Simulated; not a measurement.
The structure below was handed to an optimiser as a first guess. HfF2(OH)2, start shape: trigonal monopyramidal, O at the apex.

```xyz
7

Hf    -0.2876     0.0000    -0.8679
O     -0.2876     0.0000     1.5253
H     -1.1667     0.0000     1.9352
O      2.1056     0.0000    -0.8679
H      2.5155     0.0000     0.0112
F     -1.4395     1.9952    -0.8679
F     -1.4395    -1.9952    -0.8679
```
Charge 0, spin multiplicity 1.

Problem. Describe the outcome of relaxing it with B3LYP (VWN5)/def2-TZVP with def2 ECPs, restricted.

Solution. After 13 energy evaluations the energy has fallen by 6.08 eV and the intended bonds are there, in a shape that is tetrahedral. The end point (C2v): minimum.

Final distances Hf1–O2 1.923 Å, Hf1–O4 1.923 Å, Hf1–F6 1.927 Å, Hf1–F7 1.927 Å; angles at Hf1 108, 109, 109, 109, 109, 112°.

Spin–orbit coupling is left out, which matters for heavy atoms. Bonds are judged by distance (1.2 times the sum of covalent radii, 1.32 for bridging hydrogen, 1.5 where pieces are held stiffly; atoms across a flat four-ring of two O, N, S or halogen bridges, and doubly bridged s-block atoms, are not joined).
